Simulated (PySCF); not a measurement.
From one molecule to another.

First species: C3H10N2O2Si3.
Atom-mapped SMILES: `[SiH3:1][O:2][SiH2:3][O:4][SiH2:5][n:6]1[cH:7][cH:8][n:9][cH:10]1` (hydrogens: H11, H12, H13 on Si1; H14, H15 on Si3; H16, H17 on Si5; H18 on C7; H19 on C8; H20 on C10)

Second species: C₆H₄N₂O.
SMILES with atom numbers: `[N:1]#[C:2][c:3]1[cH:4][cH:5][cH:6][n+:7]([O-:8])[cH:9]1` (hydrogens: H10 on C4; H11 on C5; H12 on C6; H13 on C9)

Levels: PBE0/pcSseg-1 for dipole moment, HOMO energy, LUMO energy and HOMO–LUMO gap; GFN2-xTB for rotational constant A and rotational constant C. Geometries: GFN2-xTB. Each structure is a single optimised conformer of the isolated species, non-relativistic unless stated. Electronic properties by PySCF.

Dipoles, sizes and rotational constants follow the conformer. The torsions of the flexible species, by atom-mapped SMILES:
- `[SiH3:1][O:2][SiH2:3][O:4][SiH2:5][n:6]1[cH:7][cH:8][n:9][cH:10]1`: Si1–O2–Si3–O4 5°, O2–Si3–O4–Si5 9°, Si3–O4–Si5–N6 40°, O4–Si5–N6–C7 39°

Values for the first species:

* Dipole moment: 2.62 D
* HOMO energy: -6.88 eV
* LUMO energy: -0.01 eV
* HOMO–LUMO gap: 6.87 eV
* Rotational constant A: 1.153 GHz
* Rotational constant C: 0.524 GHz

(1) Estimate the same properties for the second species, and the change in each.

Answers

(1) 
```
             property      first     second  second less first
        dipole moment     2.62 D     4.10 D            +1.48 D
          HOMO energy   -6.88 eV   -7.04 eV           -0.16 eV
          LUMO energy   -0.01 eV   -2.30 eV           -2.29 eV
        HOMO–LUMO gap    6.87 eV    4.74 eV           -2.13 eV
rotational constant A  1.153 GHz  3.622 GHz         +2.469 GHz
rotational constant C  0.524 GHz  0.938 GHz         +0.414 GHz
```

On the first: The dipole matches unit charges of opposite sign 0.55 Å apart (1 e·Å = 4.8032 D).

On the second: A dipole of 4.10 D is allowed in Cs, and pure rotational transitions are dipole-allowed. The dipole matches unit charges of opposite sign 0.85 Å apart (1 e·Å = 4.8032 D).

Cost: of two timed runs behind this (PBE0/pcSseg-1 NMR shielding; inputs of 13 to 20 atoms), the shorter needed 50 s of wall time and the longer 61 s, on one thread of Arm Neoverse N1 (where recorded). Some hosts were shared with other jobs.
